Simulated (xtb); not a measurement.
NP, charge +1, quartet, at a GFN2-xTB geometry of the parent state (a state made from the parent by changing its charge; the spin is typed, not shown lowest).

Input for xtb:
```
$ xtb mol.xyz --gfn 2 --chrg 1 --uhf 3 --json

# file mol.xyz
2

N     -0.00000000    -0.00000000    -0.99436149
P      0.00000000     0.00000000     0.46403536
```

### Question
What does this run give for the partial charges in atom order, total energy?

### Answer

```yaml
partial_charges_in_atom_order: N1 0.15, P2 0.85
total_energy: -4.636053 Ha
```
